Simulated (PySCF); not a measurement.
These compounds are isomers of formula C₄H₁₁NOSi.

A. `C(/CCC)=N/[SiH2]O`
B. `CO[Si]1(N)CCC1`
C. SMILES C=C(C)O[SiH2]NC

Spectrum 1. $^{1}$H NMR (300 MHz, computed): δ 5.22 (s, 2H), 4.25 (br s, 1H), 3.95 (br s, 1H), 2.72 (s, 3H), 1.86 (s, 3H), -0.13 (br s, 1H). $^{13}$C{$^{1}$H} NMR (computed): δ 164.3 (C), 90.7 (CH2), 28.0 (CH3), 25.5 (CH3).

Spectrum 2. $^{1}$H NMR (300 MHz, computed): δ 8.37 (t, 1H), 5.27 (s, 2H), 2.17 (m, 2H), 1.62 (m, 2H), 1.57 (br s, 1H), 0.98 (t, 3H). $^{13}$C{$^{1}$H} NMR (computed): δ 181.8 (CH), 48.4 (CH2), 21.8 (CH2), 15.1 (CH3).

Spectrum 3. $^{1}$H NMR (300 MHz, computed): δ 3.91 (s, 3H), 1.82 (m, 2H), 1.71 (m, 1H), 1.40 (m, 2H), 1.27 (m, 1H), 0.52 (br s, 2H). $^{13}$C{$^{1}$H} NMR (computed): δ 51.9 (CH3), 28.3 (CH2), 12.7 (CH2).

Computed data (PySCF): GFN2-xTB geometry, σ from GIAO-PBE0/pcSseg-1. Non-relativistic Hamiltonian, no solvent, a single conformation, fast rotation and ring inversion assumed for equivalent nuclei.

Referencing at the same level of theory: TMS for $^{1}$H (31.72 ppm) and $^{13}$C (186.93 ppm). Where no couplings were computed, multiplicities follow the n + 1 count of equivalent neighbours, and m marks all less simple cases (inequivalent or close neighbours, rings, F or P nearby). Shifts are as computed. Against solution values, carbons near 30 ppm lie about +3 ppm off and those near 130 ppm about +5 ppm. Of 1211 compounds with measured shifts, 218 miss one by over three times the rms of a fit or turn the order of signals round; such compounds aren't used in these exercises. OH and NH positions are gas-phase values without hydrogen bonding to other molecules.

Match each spectrum to its structure.

Results:

1–C, 2–A, 3–B.

- Spectrum 1 (C): 4 $^{13}$C signals; δC 164.3 is an alkene carbon bearing oxygen; δC 90.7 is a β carbon of an enol-ether or enamine type C=C.
- Spectrum 2 (A): 4 $^{13}$C signals; δC 48.4 is an sp3 CH2; δC 21.8 is an sp3 CH2.
- Spectrum 3 (B): 3 $^{13}$C signals; δC 51.9 is a methyl carbon bonded to O; δC 12.7 is an sp3 CH2 in a ring.

Cost: 3 timed runs behind this (PBE0/pcSseg-1 NMR shielding; inputs of 18 atoms) took 50 to 64 s of wall time each, on one thread of Arm Neoverse N1. The hosts were shared with other jobs.
